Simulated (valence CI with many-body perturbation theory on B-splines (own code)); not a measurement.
# Bk XCIII: calculated level list

Calculated by configuration interaction combined with many-body perturbation theory (CI+MBPT): three valence electrons over a frozen Dirac-Fock core [He], a basis of 11 s, 11 p, 10 d, 8 f, 5 g, 2 h functions for each j, with the one-electron correlation potential Σ1 (screened to all orders), the two-electron term Σ2, the three-electron term Σ3, Breit, model QED; selected single and double excitations, second order for the rest, scaled by the run's own slope (own B-spline code, finite nucleus).

The last digits are not significant, and no measured levels were compared; by estimate large intervals hold to a few tenths of a per cent, small ones and those within an open d or f shell to about a per cent.

Levels 91 to 135 of 201, with energies above the lowest level, (2s^2 2p1/2) J=1/2. "Leading %" is the weight of the configuration and term that name the level; weights of strongly mixed levels are sums over their largest components and can fall short. In the jj column 3d3/2^4 stands for four electrons in 3d with j = 3/2.

```
No.  Configuration  Term    J  E (eV)  Leading %                 Leading jj      g  Second component
 91          2p²3p   ⁴S°  3/2   28521         30   2p1/2 2p3/2 3p3/2 (90 %)  1.365    26 % 2p²3p ²P°
 92          2p²3p   ²D°  5/2   28534         56   2p1/2 2p3/2 3p3/2 (83 %)  1.173    12 % 2p²3p ²F°
 93         2s2p3d   ²D°  3/2   28535         32      2s 2p3/2 3d5/2 (82 %)  1.208   28 % 2s2p3d ²P°
 94          2p²4s    ⁴P  1/2   28540         44          2p1/2^2 4s (98 %)  1.976     32 % 2p²4s ²S
 95         2s2p3d   ²P°  1/2   28551         56      2s 2p3/2 3d5/2 (68 %)  0.762    26 % 2p²3p ²P°
 96          2p²3d    ⁴F  5/2   28554         50  2p1/2 2p3/2 3d3/2 (100 %)  0.928     40 % 2p²3d ²F
 97          2p²3d    ⁴F  3/2   28557         43  2p1/2 2p3/2 3d3/2 (100 %)  0.909     25 % 2p²3d ²P
 98          2p²3d    ²G  7/2   28569         58  2p1/2 2p3/2 3d3/2 (100 %)  0.962     25 % 2p²3d ²F
 99          2p²3d    ⁴D  1/2   28569         77  2p1/2 2p3/2 3d3/2 (100 %)  0.290     16 % 2p²3d ²P
100          2p²3p   ²P°  1/2   28573         43   2p1/2 2p3/2 3p3/2 (50 %)  0.650   22 % 2s2p3d ²P°
101          2p²4p   ²P°  1/2   28588         35       2p1/2^2 4p1/2 (74 %)  0.630    28 % 2p²4p ⁴D°
102          2p²3d    ²D  5/2   28589         38   2p1/2 2p3/2 3d3/2 (99 %)  1.088     30 % 2p²3d ²F
103          2p²3d    ²D  3/2   28597         48  2p1/2 2p3/2 3d3/2 (100 %)  1.068     19 % 2p²3d ²P
104          2p²3d    ²P  1/2   28613         40  2p1/2 2p3/2 3d3/2 (100 %)  1.470     29 % 2p²3d ⁴P
105         2s2p3d   ²F°  7/2   28621         71      2s 2p3/2 3d5/2 (95 %)  1.154   14 % 2s2p3d ⁴F°
106         2s2p3d   ²D°  5/2   28644         50      2s 2p3/2 3d5/2 (80 %)  1.081    19 % 2s²4f ²F°
107          2s²4d    ²D  5/2   28645         98          2s^2 4d5/2 (98 %)  1.185                  
108         2s2p3d   ²P°  3/2   28653         69      2s 2p3/2 3d5/2 (99 %)  1.242    9 % 2s2p3d ⁴D°
109          2s²4f   ²F°  5/2   28666         79          2s^2 4f5/2 (79 %)  0.894   11 % 2s2p3d ²D°
110          2s²4f   ²F°  7/2   28739         94          2s^2 4f7/2 (94 %)  1.130                  
111         2s2p4p    ⁴P  3/2   28746         30     2s 2p1/2 4p3/2 (100 %)  1.357    27 % 2s2p4p ⁴D
112         2s2p4d   ⁴F°  3/2   28772         57     2s 2p1/2 4d3/2 (100 %)  0.684   16 % 2s2p4d ²D°
113         2s2p4p    ²D  5/2   28786         43     2s 2p1/2 4p3/2 (100 %)  1.288    40 % 2s2p4p ⁴D
114         2s2p4p    ²D  3/2   28787         39     2s 2p1/2 4p3/2 (100 %)  1.257    26 % 2s2p4p ²P
115         2s2p4p    ²P  1/2   28789         44      2s 2p1/2 4p3/2 (99 %)  1.368    21 % 2s2p4p ²S
116         2s2p4d   ²F°  5/2   28810         38     2s 2p1/2 4d3/2 (100 %)  0.972   36 % 2s2p4d ⁴F°
117         2s2p4d   ²D°  3/2   28818         28     2s 2p1/2 4d3/2 (100 %)  1.012   22 % 2s2p4d ²P°
118         2s2p4d   ⁴D°  1/2   28821         51     2s 2p1/2 4d3/2 (100 %)  0.476   43 % 2s2p4d ²P°
119          2p²3d    ⁴D  7/2   28914         46   2p1/2 2p3/2 3d5/2 (97 %)  1.278     37 % 2p²3d ⁴F
120          2p²3d    ²G  9/2   28929         64   2p1/2 2p3/2 3d5/2 (98 %)  1.140     33 % 2p²3d ⁴F
121         2s2p4d   ⁴D°  5/2   28934         28     2s 2p1/2 4d5/2 (100 %)  1.233   25 % 2s2p4d ⁴P°
122          2p²3d    ²F  5/2   28939         26   2p1/2 2p3/2 3d5/2 (62 %)  1.019    16 % 2s2p4f ⁴G
123          2p²3d    ²P  3/2   28941         45   2p1/2 2p3/2 3d5/2 (99 %)  1.298     23 % 2p²3d ⁴P
124         2s2p4f    ⁴G  5/2   28948         20      2s 2p1/2 4f5/2 (52 %)  0.959     18 % 2p²3d ²D
125          2p²3d    ²D  5/2   28960         38   2p1/2 2p3/2 3d5/2 (84 %)  1.178     33 % 2p²3d ⁴P
126          2p²3d    ²F  7/2   28963         62   2p1/2 2p3/2 3d5/2 (87 %)  1.088     13 % 2p²3d ²G
127         2s2p4d   ²F°  7/2   28972         43     2s 2p1/2 4d5/2 (100 %)  1.202   34 % 2s2p4d ⁴F°
128         2s2p4d   ²F°  5/2   28977         36     2s 2p1/2 4d5/2 (100 %)  1.141   29 % 2s2p4d ²D°
129         2s2p4d   ²P°  3/2   28979         40     2s 2p1/2 4d5/2 (100 %)  1.155   29 % 2s2p4d ²D°
130          2p²3d    ²D  3/2   28986         53   2p1/2 2p3/2 3d5/2 (91 %)  0.911     24 % 2p²3d ²P
131         2s2p4f    ⁴F  3/2   28988         42      2s 2p1/2 4f5/2 (91 %)  0.707    40 % 2s2p4f ²D
132         2s2p4f    ²F  5/2   28988         28      2s 2p1/2 4f5/2 (96 %)  0.923    27 % 2s2p4f ⁴G
133         2s2p4f    ⁴G  7/2   28989         34      2s 2p1/2 4f5/2 (89 %)  0.974    27 % 2s2p4f ²G
134          2p²3d    ²P  1/2   28992         55  2p1/2 2p3/2 3d5/2 (100 %)  1.266     39 % 2p²3d ²S
135         2s2p4f    ²G  7/2   29022         24      2s 2p1/2 4f7/2 (96 %)  1.137    24 % 2s2p4f ⁴D
```

Where two levels of one J and parity lie close, their mixing, g and order are uncertain.

Time and hardware: the calculation behind this took 1.8 min of wall time on one thread of Intel Xeon Platinum 8259CL (Skylake/Cascade Lake). The host was shared with other jobs.
